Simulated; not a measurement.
Neutral curium inside a hard spherical wall (all orbitals vanish at R), configuration held at [Rn] 5f7 6d1 7s2 and not refilled when levels cross. All-electron calculation, scalar-relativistic Kohn-Sham, PBE, spin-polarised, spherical densities, finite nucleus; open shells are filled with parallel spins first (spin-orbit coupling, left out, can overturn this in heavy ions); Fermi nuclear charge, rms radius 5.8153 fm. Program: a radial shooting solver on a logarithmic mesh with Libxc functionals. Eigenvalues in eV for spin up, with the zero of energy where the potential of the charges vanishes at infinity; a dash marks a level that is unbound or too diffuse for the functional's potential to be trusted. A positive occupied level is held by the wall or, in an anion where self-interaction has pushed it up, behind a barrier. The pressure on the wall is -dE/dV.

[
 {"R (bohr)": "free", "E (hartree)": "-31199.5153", "kinetic (hartree)": "37333.010", "e(6p)": "-27.002", "e(5f)": "-8.198", "e(7s)": "-4.792", "e(6d)": "-2.458", "e(7p, empty)": "-1.228", "e(7d, empty)": "-", "pressure (GPa)": "0"},
 {"R (bohr)": "20", "E (hartree)": "-31199.5153", "kinetic (hartree)": "37333.010", "e(6p)": "-27.002", "e(5f)": "-8.198", "e(7s)": "-4.792", "e(6d)": "-2.458", "e(7p, empty)": "-1.227", "e(7d, empty)": "0.671", "pressure (GPa)": "< 0.0001"},
 {"R (bohr)": "10", "E (hartree)": "-31199.5133", "kinetic (hartree)": "37333.030", "e(6p)": "-26.865", "e(5f)": "-8.059", "e(7s)": "-4.690", "e(6d)": "-2.337", "e(7p, empty)": "-0.897", "e(7d, empty)": "3.046", "pressure (GPa)": "0.0470"},
 {"R (bohr)": "7", "E (hartree)": "-31199.4757", "kinetic (hartree)": "37333.269", "e(6p)": "-25.819", "e(5f)": "-6.992", "e(7s)": "-3.723", "e(6d)": "-1.369", "e(7p, empty)": "1.106", "e(7d, empty)": "8.615", "pressure (GPa)": "1.88"},
 {"R (bohr)": "5", "E (hartree)": "-31199.2080", "kinetic (hartree)": "37334.520", "e(6p)": "-22.864", "e(5f)": "-3.842", "e(7s)": "0.657", "e(6d)": "1.954", "e(7p, empty)": "8.800", "e(7d, empty)": "23.385", "pressure (GPa)": "31.4"},
 {"R (bohr)": "2", "E (hartree)": "-31169.6826", "kinetic (hartree)": "37444.500", "e(6p)": "58.913", "e(5f)": "68.108", "e(7s)": "211.72", "e(6d)": "117.12", "e(7p, empty)": "270.22", "e(7d, empty)": "342.27", "pressure (GPa)": "39600"},
 {"R (bohr)": "1.5", "E (hartree)": "-31093.5351", "kinetic (hartree)": "37695.733", "e(6p)": "224.78", "e(5f)": "166.95", "e(7s)": "568.64", "e(6d)": "322.84", "e(7p, empty)": "669.20", "e(7d, empty)": "774.08", "pressure (GPa)": "314000"}
]

Cost: 7 timed runs behind this took 0.29 to 0.36 s of wall time each (median 0.33 s), on one thread (processor not recorded).
